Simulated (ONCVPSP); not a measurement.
**Pseudopotential generation for arsenic (As): ONCV, PBEsol, scalar-relativistic.**

ONCVPSP 4.0.1 was run on this input:

```
# ATOM AND REFERENCE CONFIGURATION
# atsym  z   nc   nv     iexc    psfile
  As 33.00    5    3  -116133      upf
#
#   n    l    f
    1    0    2.00
    2    0    2.00
    2    1    6.00
    3    0    2.00
    3    1    6.00
    3    2   10.00
    4    0    2.00
    4    1    3.00
#
# PSEUDOPOTENTIAL AND OPTIMIZATION
# lmax
    2
#
#   l,   rc,      ep,       ncon, nbas, qcut
    0    1.45    0.00    4    9    5.60
    1    2.05    0.00    3    6    4.70
    2    1.10    0.00    3    8   12.50
#
# LOCAL POTENTIAL
# lloc, lpopt,  rc(5),   dvloc0
    4    5    0.80    4.00
#
# VANDERBILT-KLEINMAN-BYLANDER PROJECTORs
# l, nproj, debl
    0    1    2.70
    1    2    3.00
    2    3    3.70
#
# MODEL CORE CHARGE
# icmod, fcfact, rcfact
    3    2.25    1.70
#
# LOG DERIVATIVE ANALYSIS
# epsh1, epsh2, depsh
   -3.00    5.00    0.02
#
# OUTPUT GRID
# rlmax, drl
    6.00    0.01
#
# TEST CONFIGURATIONS
# ncnf
    4
# nvcnf
#   n    l    f
    3
    3    2   10.00
    4    0    2.00
    4    1    2.00
#
    3
    3    2   10.00
    4    0    2.00
    4    1    1.00
#
    3
    3    2   10.00
    4    0    2.00
    4    1    0.00
#
    3
    3    2   10.00
    4    0    1.00
    4    1    3.00
#
```

Command:

```bash
oncvpsp.x < As.dat > As.out
```

The program printed (shortened: citation, most of the input echo, consistency checks and plot data are left out):

```
ONCVPSP  (Optimized Norm-Conservinng Vanderbilt PSeudopotential)
scalar-relativistic version 4.0.1

#   n    l    f        energy (Ha)
    1    0    2.00    -4.3033646E+02
    2    0    2.00    -5.4593339E+01
    2    1    6.00    -4.7884185E+01
    3    0    2.00    -6.9789104E+00
    3    1    6.00    -4.9048089E+00
    3    2   10.00    -1.4935959E+00
    4    0    2.00    -5.3298506E-01
    4    1    3.00    -1.9096982E-01

Reference configufation results
  iterations    24
  all-electron total energy (Ha)   -2.25920662D+03

Begin loop to  construct optimized pseudo wave functions
and semi-local pseudopoentials for all angular momenta

Calculating optimized projector #   1

 for l=   0

    Fraction of norm inside rc  0.260725
    Optimizing pswf for qcut=   5.61 a_B^-1,  ecut=  15.72 Ha
    Residual kinetic energy error=  4.13D-05 Ha
 ERROR pspot:  first pseudo wave function has node,          program will stop
 ERROR pspot: try changing psp parameters for this l
```

The run stopped because the optimised pseudo-wave of the first projector has a node, so the radial equation cannot be inverted for a potential.

The run took about 0.2 s on one core of a shared server CPU.
